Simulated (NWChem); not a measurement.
|  | SMILES | formula | geometry optimised at |
|---|---|---|---|
| A | [F][K] | KF | B3LYP/6-31G* (spherical d) |
| B | C(Br)=C | C2H3Br | B3LYP/6-31G* (spherical d) |
| C | [F][Zn][F] | ZnF2 | PBE0-D3(BJ)/def2-TZVP |
| D | [I][Tl] | TlI | PBE0/def2-SVP |

Q: Rank by static isotropic polarisability, lowest first, as NWChem gives it at Hartree-Fock/def2-SVPD; def2 core potentials past Kr.

A: A (12.2 bohr³), C (15.0 bohr³), B (46.8 bohr³), D (81.1 bohr³)
